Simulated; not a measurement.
The nobelium ion No2+, 100 electrons, occupied as [Rn] 5f13.5 7p0.5 (fractional occupations, a model configuration). All-electron calculation, Dirac Kohn-Sham, PBE, spin-unpolarised, spherical densities, finite nucleus; open shells fill j = l - 1/2 first; Fermi nuclear charge, rms radius 5.9 fm (estimated from 0.836 A^(1/3) + 0.57 fm). Program: a radial shooting solver on a logarithmic mesh with Libxc functionals.

Spin-orbit splittings of the eigenvalues, e(l+1/2) - e(l-1/2), with zeta = 2 splitting/(2l+1) and mean radii in bohr:

| shell | occ. | splitting (eV) | zeta (eV) | <r> j=l-1/2 | <r> j=l+1/2 |
|---|---|---|---|---|---|
| 2p | 6 | 6486 | 4324 | 0.03804 | 0.04974 |
| 3p | 6 | 1534 | 1023 | 0.1169 | 0.1377 |
| 3d | 10 | 290.0 | 116.0 | 0.1180 | 0.1240 |
| 4p | 6 | 420.2 | 280.1 | 0.2666 | 0.3060 |
| 4d | 10 | 73.70 | 29.48 | 0.2991 | 0.3103 |
| 4f | 14 | 20.71 | 5.918 | 0.2921 | 0.2974 |
| 5p | 6 | 110.6 | 73.75 | 0.5612 | 0.6437 |
| 5d | 10 | 16.24 | 6.497 | 0.7003 | 0.7283 |
| 5f | 13.5 | 2.399 | 0.6856 | 1.013 | 1.049 |
| 6p | 6 | 17.06 | 11.37 | 1.334 | 1.611 |
| 6d | 0 | 0.9395 | 0.3758 | 2.443 | 2.589 |
| 7p | 0.5 | 1.935 | 1.290 | 3.693 | 4.277 |

The calculation behind this took 0.51 s of wall time on one thread of Intel Xeon Platinum 8259CL. The host was shared with other jobs, which can slow a run.
